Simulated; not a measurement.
Species: Am1.5+. Configuration: [Hg] 5f(up 3.5, down 3.5) 7s2 6p(up 2.5, down 2) (fractional occupations, a model configuration).

Method: scalar-relativistic Kohn-Sham, r2SCAN, spin-polarised, spherical densities, finite nucleus; meta-GGA in the generalised Kohn-Sham scheme; Fermi nuclear charge, rms radius 5.9048 fm; computed with a radial shooting solver on a logarithmic mesh with Libxc functionals.

Energy parts (Ry):
part                        energy
total                  -60735.9006
kinetic                 72324.7567
electron-nucleus      -154465.2839
Hartree                 22404.3629
exchange-correlation     -999.7363

Orbitals (lengths in bohr, moments of r in powers of bohr; r(90%) holds 90 % of the orbital's charge):
orbital  occ.  eigenvalue (Ry)       <r^4>      <r^2>   <1/r>  r(90%)
1s up       1        -9228.113   1.651e-07  0.0002390   130.0  0.0242
1s down     1        -9228.110   1.651e-07  0.0002390   130.0  0.0242
2s up       1        -1750.657  0.00002223   0.003552   30.69  0.0854
2s down     1        -1750.656  0.00002223   0.003552   30.69  0.0854
2p up       3        -1438.520  0.00002091   0.003232   25.17  0.0840
2p down     3        -1438.518  0.00002091   0.003232   25.17  0.0840
3s up       1        -448.5553   0.0007808    0.02273   11.29   0.207
3s down     1        -448.5547   0.0007808    0.02273   11.29   0.207
3p up       3        -362.2774   0.0009551    0.02469   9.747   0.218
3p down     3        -362.2766   0.0009551    0.02469   9.747   0.218
3d up       5        -290.7134   0.0007423    0.02064   8.998   0.206
3d down     5        -290.7124   0.0007423    0.02064   8.998   0.206
4s up       1        -117.8916     0.01549     0.1042   4.931   0.434
4s down     1        -117.8895     0.01549     0.1042   4.931   0.434
4p up       3        -89.64884     0.02180     0.1224   4.310   0.474
4p down     3        -89.64677     0.02180     0.1224   4.310   0.474
4d up       5        -62.29471     0.02720     0.1332   3.890   0.503
4d down     5        -62.29236     0.02720     0.1332   3.890   0.502
4f up       7        -33.81854     0.02984     0.1301   3.547   0.515
4f down     7        -33.81617     0.02984     0.1301   3.547   0.515
5s up       1        -27.43632      0.2721     0.4410   2.237   0.886
5s down     1        -27.43060      0.2721     0.4411   2.236   0.886
5p up       3        -18.60353      0.4505     0.5620   1.924    1.01
5p down     3        -18.59995      0.4501     0.5620   1.924    1.01
5d up       5         -9.51539      0.9046     0.7735   1.607    1.20
5d down     5         -9.51072      0.9003     0.7722   1.608    1.20
6s up       1         -4.98276       6.466      2.126  0.9573    1.96
6s down     1         -4.93995       6.436      2.119  0.9600    1.96
6p up     2.5         -2.84589       15.48      3.224  0.7621    2.44
6p down     2         -2.79968       15.71      3.241  0.7612    2.44
5f up     3.5         -1.32625       8.317      1.977   1.048    2.04
5f down   3.5         -1.30831       8.301      1.969   1.051    2.04
7s up       1         -1.03459       232.0      12.77  0.3700    4.81
7s down     1         -1.03353       233.4      12.81  0.3687    4.82

The highest occupied level is 7s down at -14.062 eV. Spin moment in Bohr magnetons: 0.5. Summed over all electrons, <r^2> = 74.68 bohr^2, which gives a Langevin (diamagnetic) susceptibility term of -59.1 x 10^-6 cm^3/mol. The electron density at the nucleus is 8.749e+06 e/bohr^3 (large components only).

Run time: the calculation behind this took 0.41 s of wall time on one thread (processor not recorded).
